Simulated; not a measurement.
Relative stability

Two relaxed structures of CH3OSSi (charge -1), closed shell (PBE0-D4/def2-TZVPD; forces vanish, vibrations not checked).

A:

O1  (-0.756, 0.996, -1.114)
Si2  (-0.030, 0.895, 0.420)
C3  (0.710, -0.719, 0.436)
S4  (0.513, -1.901, -0.858)
H5  (-0.612, 0.156, -1.582)
H6  (1.632, -1.755, -1.619)
H7  (1.247, -1.096, 1.305)
(Å)

B:

O1  (-1.047, 1.059, -0.973)
Si2  (-0.095, 0.968, 0.420)
C3  (0.745, -0.638, 0.336)
S4  (0.944, -1.504, -1.089)
H5  (-0.819, 0.279, -1.509)
H6  (-1.036, 0.815, 1.602)
H7  (1.307, -0.979, 1.212)
(Å)

Computed with an electronic-structure code (basis: def2-TZVPPD); correlated methods freeze the cores. B3LYP uses VWN-RPA correlation.

**Question.** Which structure is lower at CCSD(T), and by how much? (An estimate is asked for; the value comes from the calculation.)

**Answer.** Computed: B, by 0.137 eV (electronic energy, against the other). By their contacts, A is CH₃OSSi ([OH][Si][CH][SH]), total charge -1 and B is CH₃OSSi ([OH][SiH][CH][S]), total charge -1.

**Question.** Do the other methods give the same order? (Judge from chemistry; the calculation decides.)

**Answer.** The calculation gives: Not all: wB97M-V gives the other order.

```
   method  E(B) − E(A) (eV)
   PBE-D4            -0.281
r2SCAN-D4            -0.324
  PBE0-D4            -0.159
 B3LYP-D4            -0.239
  wB97M-V             0.020
       HF            -0.002
      MP2            -0.037
     CCSD            -0.043
  CCSD(T)            -0.137
```

The T1 diagnostic stays at or below 0.027. The restricted Hartree–Fock reference is unstable towards an unrestricted one at one or more of these structures.

Labels in which every atom is bracketed show which atoms are joined, not bond orders.

For scale, one of the runs: CCSD(T)/def2-TZVPPD, 227 basis functions, launched by `dft run in.yaml --threads 2 --pin off --events-out ev --progress --plain --max-ram 4352MiB`. Time: 2.7 min of wall clock on 2 CPU threads of an Intel Xeon Platinum 8259CL; the host was shared. Peak host memory: 3.6 GiB.
